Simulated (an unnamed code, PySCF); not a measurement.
C₄H₁₀O, SMILES CCCCO.

The structure is a stationary point at B3LYP-D3(BJ)/def2-SVP. Other conformers were not sampled.

Vertical ionisation energy (IE) and electron affinity (EA) in eV. Rows of orbital energies are one-electron estimates. Where ΔSCF, EOM or ADC give a negative EA the extra electron is unbound and the value depends on the basis.

```
level                                                                     IE     EA
----------------------------------------------------------------------  ----  -----
−ε(HOMO), −ε(LUMO), B3LYP/def2-TZVP (PySCF)                             7.54  -0.74
ΔSCF, ωB97X-V/def2-SVPD (unnamed code), final states of multiplicity 2 and 2   ___    ___
```

**Question.** Fill in the missing entries. (The exact figures need the calculation; the answer reports its results.)

**Answer.** 
- ΔSCF, ωB97X-V/def2-SVPD (unnamed code), final states of multiplicity 2 and 2, IE: 10.55
- ΔSCF, ωB97X-V/def2-SVPD (unnamed code), final states of multiplicity 2 and 2, EA: -2.11

**Question.** What vertical singlet–triplet gap does ΔSCF give with ωB97X-V/def2-SVPD (unnamed code)? (The exact figures need the calculation; the answer reports its results.)

**Answer.** 7.00 eV (triplet above singlet where positive).
